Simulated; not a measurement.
Which method gave which barrier?

Saddle point of CH$_{7}$FOSi, closed shell (CH₆OSi ([CH3][SiH2][OH]) + HF → SiH₃OF ([OH][SiH2][F]) + CH₄; bonds formed: Si1–F7, C2–H6; bonds broken: Si1–C2, H6–F7), PBE0-D4/def2-TZVP structure:

```
11
angstrom
Si -0.4790 0.6849 -0.2873
C 0.2847 -1.2713 -0.1478
H -0.5873 0.4652 -1.7561
H -1.8684 0.7458 0.2107
O 0.5086 1.9886 -0.3038
H 0.2186 -0.4836 0.9004
F 0.0257 0.4640 1.6467
H 0.6142 -1.9670 0.6382
H 1.1000 -1.1830 -0.8632
H -0.5923 -1.7277 -0.6080
H 0.7753 2.2842 0.5702
```

Program: an electronic-structure code. Basis: def2-TZVPP, with def2-QZVPP for the basis limit. Cores are frozen in the correlated methods. Extrapolation: Hartree–Fock as exp(−7.88 √X), correlation as X^−2.97. Four methods, as single points on the PBE0-D4 structures, gave these electronic barriers from the start structure: 114.9, 159.6, 170.0, 237.2 kJ/mol.

Question: The methods were, in alphabetical order, HF, MP2, PBE0-D4, SPW92. Which gave which? (Judge from chemistry; the calculation decides.)

Answer: The calculation gives: SPW92 114.9; PBE0-D4 159.6; MP2 170.0; HF 237.2 kJ/mol. For comparison, CCSD(T) at an estimated basis limit (MP2 extrapolated from triple and quadruple zeta, plus CCSD(T) − MP2 in triple zeta) gives 175.6 kJ/mol.

No T1 diagnostic of these runs exceeds 0.012.

Labels in which every atom is bracketed show which atoms are joined, not bond orders.

For scale, one of the runs: CCSD(T)/def2-TZVPP, 233 basis functions, launched by `dft run in.yaml --threads 4 --pin off --events-out ev --progress --plain --max-ram 9574MiB`. Time: 70 s of wall clock on 4 CPU threads of an Arm Neoverse V2; the host was shared. Peak host memory: 4.2 GiB.
